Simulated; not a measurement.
Species: neutral oxygen. Configuration: [He] 2s2 2p4.

All-electron calculation, Dirac Kohn-Sham, LDA (Slater exchange, VWN5 correlation), spin-unpolarised, spherical densities, finite nucleus; open shells are shared between the two j in proportion to 2j + 1; Fermi nuclear charge, rms radius 2.6991 fm. Program: a radial shooting solver on a logarithmic mesh with Libxc functionals.

Energy parts (eV):
part                     energy
total                 -2028.030
kinetic                2021.367
electron-nucleus      -4827.115
Hartree                 989.296
exchange-correlation   -211.578

Orbitals (lengths in bohr, moments of r in powers of bohr; r(max) is where P^2 peaks):
| orbital | occ. | eigenvalue (eV) | r(max) | <r> | <r^2> | small-component weight |
|---|---|---|---|---|---|---|
| 1s1/2 | 2 | -510.8565 | 0.1298 | 0.2007 | 0.05442 | 7.66e-04 |
| 2s1/2 | 2 | -23.7567 | 0.8737 | 1.147 | 1.604 | 8.53e-05 |
| 2p1/2 | 1.33333 | -9.2248 | 0.8121 | 1.263 | 2.125 | 6.81e-05 |
| 2p3/2 | 2.66667 | -9.1880 | 0.8133 | 1.265 | 2.133 | 6.79e-05 |

The highest occupied level is 2p3/2 at -9.188 eV. Summed over all electrons, <r^2> = 11.84 bohr^2, which gives a Langevin (diamagnetic) susceptibility term of -9.38 x 10^-6 cm^3/mol. The electron density at the nucleus is 317 e/bohr^3.

Cost: the run behind this took 0.06 s on one thread (processor not recorded).
